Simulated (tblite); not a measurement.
Write Cartesian coordinates for `[H]/N=C\c1ccc([SiH]C)o1` [radical] as optimised with GFN2-xTB. (Doublet state.)

```xyz
17
C6H8NOSi angstrom
C     -3.5646   -0.2131    0.1325
Si    -1.9439   -1.1493    0.4055
C     -0.3909   -0.2490    0.0658
C     -0.0963    0.8688   -0.7083
C      1.2884    1.0083   -0.7086
C      1.7986   -0.0355    0.0490
C      3.1431   -0.3980    0.3906
N      4.2223    0.1890    0.0647
O      0.7700   -0.7973    0.5132
H     -3.5101    0.4222   -0.7471
H     -4.3941   -0.9006   -0.0046
H     -3.8012    0.4203    0.9848
H     -1.8967   -2.1597    1.4480
H     -0.8129    1.5035   -1.1896
H      1.8578    1.7720   -1.2003
H      3.2395   -1.2880    1.0062
H      4.0842    1.0183   -0.5118
```

Any rigid rotation of these coordinates is as good. Atoms count from 1 in this order. C5 (carbon bonded to 2 C and H) is planar (angles 126.9°, 126.2° and 106.9°, sum 360.0°, 0.00 Å off the plane of its three neighbours). C6 (carbon bonded to 2 C and O) is planar (angles 131.7°, 119.1° and 109.2°, sum 360.0°, 0.00 Å off the plane of its three neighbours). Of the pairs four or more bonds apart, C5···H17 is among the closest relative to their van der Waals radii: 2.80 Å, 97 % of the sum of Bondi's values. The 2 C–Si bonds span 1.827 Å (Si2–C3, drawn single) to 1.891 Å (C1–Si2, drawn single), a spread of 0.064 Å.

Bonds between heavy atoms (Å): C1–Si2 1.891, Si2–C3 1.827, C3–C4 1.391, C4–C5 1.392, C5–C6 1.387, C6–C7 1.434, C7=N8 1.271, C6–O9 1.362, C3–O9 1.360.

Computed geometry: GFN2-xTB, gas phase. This method treats the open shell by occupation alone, without spin polarisation.

Point group: C1 (no symmetry element, even within 0.4 Å). Its GFN2-xTB frequencies are all real (lowest 52 cm⁻¹). Torsions: C1–Si2–C3–C4 -21°, C5–C6–C7–N8 0°. 3 starts were optimised and ended at 0.00, 0.39 and 0.40 kcal/mol (GFN2-xTB); the lowest of these is shown.

Hardware: Arm Neoverse V2, one thread, no GPU, shared host with 96 logical CPUs at a one-minute load of 29. Cost: 1.3 s of wall time. These figures are those of the optimisation.

One conformer stands for the species.
